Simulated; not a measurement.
Np4+, 89 electrons, occupied as [Xe] 4f14 5d10 5f3 6s1.5 6p6 7s0.5 (fractional occupations, a model configuration).

All-electron calculation, Dirac Kohn-Sham, PBEsol, spin-unpolarised, spherical densities, finite nucleus; open shells are shared between the two j in proportion to 2j + 1; Fermi nuclear charge, rms radius 5.7436 fm. Program: a radial shooting solver on a logarithmic mesh with Libxc functionals.

Energy parts (eV):
| part | energy |
|---|---|
| total | -785029.83 |
| kinetic | 965467.05 |
| electron-nucleus | -2026047.60 |
| Hartree | 288599.53 |
| exchange-correlation | -13048.81 |

Orbitals (lengths in bohr, moments of r in powers of bohr):
[
 {"orbital": "1s1/2", "occ.": "2", "eigenvalue (eV)": "-118740.1", "<r>": "0.01345", "small-component weight": "1.30e-01"},
 {"orbital": "2s1/2", "occ.": "2", "eigenvalue (eV)": "-22305.33", "<r>": "0.05563", "small-component weight": "3.08e-02"},
 {"orbital": "2p1/2", "occ.": "2", "eigenvalue (eV)": "-21543.45", "<r>": "0.04495", "small-component weight": "3.10e-02"},
 {"orbital": "2p3/2", "occ.": "4", "eigenvalue (eV)": "-17506.98", "<r>": "0.05531", "small-component weight": "2.61e-02"},
 {"orbital": "3s1/2", "occ.": "2", "eigenvalue (eV)": "-5683.512", "<r>": "0.1449", "small-component weight": "1.06e-02"},
 {"orbital": "3p1/2", "occ.": "2", "eigenvalue (eV)": "-5331.225", "<r>": "0.1359", "small-component weight": "1.06e-02"},
 {"orbital": "3p3/2", "occ.": "4", "eigenvalue (eV)": "-4398.652", "<r>": "0.1546", "small-component weight": "9.12e-03"},
 {"orbital": "3d3/2", "occ.": "4", "eigenvalue (eV)": "-3833.223", "<r>": "0.1332", "small-component weight": "9.02e-03"},
 {"orbital": "3d5/2", "occ.": "6", "eigenvalue (eV)": "-3645.013", "<r>": "0.1387", "small-component weight": "8.66e-03"},
 {"orbital": "4s1/2", "occ.": "2", "eigenvalue (eV)": "-1489.637", "<r>": "0.3147", "small-component weight": "3.86e-03"},
 {"orbital": "4p1/2", "occ.": "2", "eigenvalue (eV)": "-1329.341", "<r>": "0.3126", "small-component weight": "3.77e-03"},
 {"orbital": "4p3/2", "occ.": "4", "eigenvalue (eV)": "-1084.748", "<r>": "0.3494", "small-component weight": "3.21e-03"},
 {"orbital": "4d3/2", "occ.": "4", "eigenvalue (eV)": "-827.5027", "<r>": "0.3457", "small-component weight": "3.00e-03"},
 {"orbital": "4d5/2", "occ.": "6", "eigenvalue (eV)": "-782.6394", "<r>": "0.3566", "small-component weight": "2.86e-03"},
 {"orbital": "4f5/2", "occ.": "6", "eigenvalue (eV)": "-444.3188", "<r>": "0.3448", "small-component weight": "2.52e-03"},
 {"orbital": "4f7/2", "occ.": "8", "eigenvalue (eV)": "-432.5135", "<r>": "0.3502", "small-component weight": "2.47e-03"},
 {"orbital": "5s1/2", "occ.": "2", "eigenvalue (eV)": "-366.2760", "<r>": "0.6533", "small-component weight": "1.26e-03"},
 {"orbital": "5p1/2", "occ.": "2", "eigenvalue (eV)": "-303.2475", "<r>": "0.6782", "small-component weight": "1.16e-03"},
 {"orbital": "5p3/2", "occ.": "4", "eigenvalue (eV)": "-244.2854", "<r>": "0.7568", "small-component weight": "9.72e-04"},
 {"orbital": "5d3/2", "occ.": "4", "eigenvalue (eV)": "-151.3130", "<r>": "0.8427", "small-component weight": "7.79e-04"},
 {"orbital": "5d5/2", "occ.": "6", "eigenvalue (eV)": "-142.4752", "<r>": "0.8700", "small-component weight": "7.37e-04"},
 {"orbital": "6s1/2", "occ.": "1.5", "eigenvalue (eV)": "-89.0738", "<r>": "1.405", "small-component weight": "3.26e-04"},
 {"orbital": "6p1/2", "occ.": "2", "eigenvalue (eV)": "-69.8310", "<r>": "1.542", "small-component weight": "2.71e-04"},
 {"orbital": "6p3/2", "occ.": "4", "eigenvalue (eV)": "-58.8853", "<r>": "1.733", "small-component weight": "2.17e-04"},
 {"orbital": "5f5/2", "occ.": "1.28571", "eigenvalue (eV)": "-44.6205", "<r>": "1.245", "small-component weight": "3.74e-04"},
 {"orbital": "5f7/2", "occ.": "1.71429", "eigenvalue (eV)": "-43.4851", "<r>": "1.269", "small-component weight": "3.61e-04"},
 {"orbital": "7s1/2", "occ.": "0.5", "eigenvalue (eV)": "-31.8279", "<r>": "2.964", "small-component weight": "8.67e-05"}
]

The highest occupied level is 7s1/2 at -31.828 eV. The electron density at the nucleus is 6.745e+06 e/bohr^3. Summed over all electrons, <r^2> = 50.30 bohr^2, which gives a Langevin (diamagnetic) susceptibility term of -39.8 x 10^-6 cm^3/mol. The density falls to 0.001 e/bohr^3 at r = 3.76 bohr.

Time and hardware: the calculation behind this took 0.19 s on one thread (processor not recorded).
